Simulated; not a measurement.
Md2+, 99 electrons, occupied as [Rn] 5f13. Calculated with a radial shooting solver on a logarithmic mesh with Libxc functionals: scalar-relativistic Kohn-Sham, PBE, spin-polarised, spherical densities, finite nucleus; open shells are filled with parallel spins first (spin-orbit coupling, left out, can overturn this in heavy ions); Fermi nuclear charge, rms radius 5.89 fm (estimated from 0.836 A^(1/3) + 0.57 fm); hard spherical wall at 2 bohr.

Radial electron density D(r) = 4 pi r^2 rho(r):

r (bohr),D(r) (e/bohr),spin D(r)
0.001868,71.76,-0.0000436
0.002432,91.30,-0.0000541
0.003142,111.4,-0.0000643
0.004091,130.9,-0.0000741
0.005328,145.4,-0.0000837
0.006937,151.1,-0.0000980
0.009033,146.4,-0.000131
0.01176,135.8,-0.000208
0.01532,130.7,-0.000357
0.01994,144.1,-0.000577
0.02597,175.8,-0.000779
0.03381,202.4,-0.000734
0.04403,195.5,0.0000939
0.05733,167.1,0.00384
0.07406,167.8,0.0180
0.09644,197.3,0.0632
0.1256,183.5,0.162
0.1635,135.3,0.289
0.2129,139.8,0.325
0.2772,145.0,0.163
0.361,89.92,-0.00513
0.4701,55.74,0.237
0.6121,54.09,0.867
0.797,42.20,1.25
1.038,30.09,1.06
1.351,18.98,0.542
1.76,3.347,0.0781

D(r) has 5 maxima, at r = 0.00699, 0.0369, 0.104, 0.252, 0.561 bohr, and minima at 0.0148, 0.0652, 0.181, 0.513 bohr, inside which lie 1.81, 10.72, 30.29, 63.68 electrons.

Run time: the run behind this took 0.37 s of wall time on one thread of Arm Neoverse N1. The host was shared with other jobs, which can slow a run.
